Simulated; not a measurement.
Reactions of C₄H₇F (`CC=C(C)F`).

Calculated with an electronic-structure code (gas phase, PBE0-D4/def2-TZVP geometries, no zero-point term in ΔE). CCSD(T)/CBS is the MP2 limit (def2-TZVPP, def2-QZVPP) plus CCSD(T) − MP2 in def2-TZVPP, frozen cores. This one scheme is used for every species. Double bonds are as drawn, so ΔE can hold a change between cis and trans. DFT in def2-TZVPP. For Br outer-core shells are correlated without core-valence functions, which leaves a few kJ/mol of doubt a bond. Scalar relativity is left out up to krypton. Each species was taken in one conformer, which may not be the lowest.

```csv
reaction,ωB97X-V (eV)
`C/C=C(/C)F` + `C1CNC1` → `CN1CCC1` + `C=C(C)F`,0.18
`C/C=C(/C)F` + CH₃SH → `C/C=C(\F)SC` + CH₄,0.04
`C/C=C(/C)F` + HBr → `C/C=C(\C)Br` + H–F,0.01
`C/C=C(/C)F` + `COB(O)S` → `COB(S)OC` + `C/C=C\F`,0.76
`C/C=C(/C)F` + H–F → `C/C(F)=C\F` + CH₄,0.50
`C/C=C(/C)F` + `N[SiH2]CCl` → `CC(Cl)[SiH2]N` + `C=C(C)F`,0.02
`C/C=C(/C)F` + CH₃OH → `C/C=C(\F)OC` + CH₄,0.06
`C/C=C(/C)F` + `CN[SiH](O)O` → `CN(C)[SiH](O)O` + `C/C=C\F`,0.52
```

(1) Give the CCSD(T)/CBS values in the same order. (An estimate is asked.)

Largest T1 diagnostic: 0.012, for `COB(O)S`.

## Answers

(1) The calculation gave: 0.19, 0.03, -0.20, 0.79, 0.67, 0.01, 0.15, 0.54 eV.

Wall-clock times of runs on species here: PBE0-D4/def2-TZVP vibrational analysis (10 runs), 1.2 s to 1.8 min each. They ran on 2 to 4 threads of various AMD EPYC, Arm Neoverse and Intel Xeon processors (where recorded). Some shared hosts; development build.
